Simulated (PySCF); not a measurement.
# How methods differ on the ionisation energy of Ra⁶⁵⁺

Ra⁶⁵⁺ [Ar] 3d5 (6S) → Ra⁶⁶⁺ [Ar] 3d4 (5D), as a difference of total energies. Computed with PySCF 2.14 in an uncontracted even-tempered set (17 s from 19 bohr⁻², ratio 2.5; 13 p from 25 bohr⁻², ratio 2.5; 7 d from 25 bohr⁻², ratio 2.5; 4 f from 93 bohr⁻², ratio 2.7; 3 g from 140 bohr⁻², ratio 2.7), with the spin-free X2C one-electron Hamiltonian (Gaussian nucleus). Correlated levels: outer shells: [Ne] frozen; virtual orbitals above 40 to 60 times the deepest correlated orbital energy dropped. The calculations carry no spin-orbit coupling.

```csv
method,ionisation energy (eV)
UHF,7484.3
LDA,7478.1
PBE,7477.7
PBE0,7479.9
r2SCAN,7480.9
M06-2X,7484.3
M06-L,7483.4
MP2 (outer shells),7484.6
SCS-MP2 (outer shells),7484.0
```

Spin-orbit coupling is strong in these open shells (close to jj coupling). The scalar numbers leave it out and a first-order estimate fails, so it can dominate the gap to the real levels.

Breit and QED terms and the two-electron picture change are absent.

For comparison: 7380 ± 30 eV (theoretical estimate listed by NIST; NIST Atomic Spectra Database, ionization energies).
